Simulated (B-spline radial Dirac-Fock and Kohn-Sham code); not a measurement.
**Radiative decay of the K hole in Mc**

System: atomic moscovium in the configuration [Rn] 5f14 6d10 7s2 7p3 (predicted ground configuration).

Model: one-electron (LDA, Dirac) transition rates at Dirac-Fock energies. Program: a radial B-spline solver.

| line | multipole | energy (eV) | rate (s⁻¹) | share (%) |
| --- | --- | --- | --- | --- |
| K-L1 | M1 | 162677.3 | 2.35e+15 | 0.716 |
| Kα2 | E1 | 163763.4 | 1.05e+17 | 31.9 |
| Kα1 | E1 | 176237.3 | 1.45e+17 | 44.1 |
| K-M1 | M1 | 193628.0 | 7.56e+14 | 0.231 |
| Kβ3 | E1 | 194160.2 | 1.65e+16 | 5.03 |
| Kβ1 | E1 | 197210.2 | 3.60e+16 | 11.0 |
| Kβ5'' | E2 | 198035.2 | 9.59e+14 | 0.292 |
| Kβ5' | E2 | 198533.7 | 9.17e+14 | 0.280 |
| K-N1 | M1 | 201797.5 | 2.37e+14 | 0.0721 |
| Kβ2'' | E1 | 202060.5 | 4.26e+15 | 1.30 |
| Kβ2' | E1 | 202942.9 | 1.04e+16 | 3.18 |
| K-N4 | E2 | 203350.1 | 3.28e+14 | 0.100 |
| K-N5 | E2 | 203488.6 | 3.19e+14 | 0.0972 |
| K-O1 | M1 | 204272.5 | 7.41e+13 | 0.0226 |
| K-O2 | E1 | 204393.2 | 1.23e+15 | 0.374 |
| K-O3 | E1 | 204647.5 | 3.04e+15 | 0.927 |
| K-O4 | E2 | 204824.9 | 9.15e+13 | 0.0279 |
| K-O5 | E2 | 204860.9 | 8.82e+13 | 0.0269 |
| K-P2 | E1 | – | 2.92e+14 | 0.0891 |
| K-P3 | E1 | 205114.0 | 6.55e+14 | 0.200 |

The listed lines hold 100.0 % of the radiative rate. A dash stands for an energy that rests on an unreliable hole state. The radiative width is 216 eV in the length form and 221 eV in the velocity form; the two differ because the transition energies are not eigenvalue differences of the potential that gave the orbitals. Kα2/Kα1 is 0.722 and Kβ/Kα is 0.306.

Values without a named source are computed, but for edge energies of neutral atoms, which are taken from tables.
